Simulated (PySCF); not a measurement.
Isomers of [C6H15N]+ (charge +1 and doublet state), one GFN2-xTB conformer each. Single-point energies are computed at B3LYP/pcH-1 (PySCF, gas phase, no added dispersion term), electronic only. GFN2-xTB treats the open shell by occupation alone, and not every SCF solution was tested for stability.

Problem. Rank them by B3LYP/pcH-1 energy, lowest first (kJ/mol).
A. `[CH3:1][CH2:2][C@@H:3]([CH3:4])[C@H:5]([CH3:6])[NH2+:7]` (charge +1 and doublet state) with C1–C2–C3–C4 169°, C2–C3–C5–C6 -178°, C3–C5–N7–H -146° and 76°
B. `[CH3:1][CH2:2][C:3]([CH3:4])([CH3:5])[CH2:6][NH2+:7]` (charge +1 and doublet state) with C1–C2–C3–C4 46°, C2–C3–C6–N7 177°, C3–C6–N7–H -69° and 95°
C. `[CH3:1][CH2:2][CH2:3][NH+:4][CH:5]([CH3:6])[CH3:7]` (charge +1 and doublet state) with C1–C2–C3–N4 -179°, C2–C3–N4–C5 -98°, C3–N4–C5–C6 -113°

Solution. C (0.0), B (42.7), A (54.7).

Neighbours under 21 kJ/mol apart (CCC(C)(C)C[NH2+] and CC[C@@H](C)[C@H](C)[NH2+]) can change places with a better method, another conformer or zero-point energy. GFN2-xTB itself gives, in the same order: 0.0, 34.5, 28.9. Both levels put the same isomer lowest; measured from each level's own lowest isomer, the values differ by up to 25.8 kJ/mol (CC[C@@H](C)[C@H](C)[NH2+]: 28.9 against 54.7).

Run times: 3 timed runs behind this (inputs of 22 atoms) took 1.7 to 2.4 min of wall time each, on one thread of Arm Neoverse V1 (where recorded). Some hosts were shared, so the times are rough.
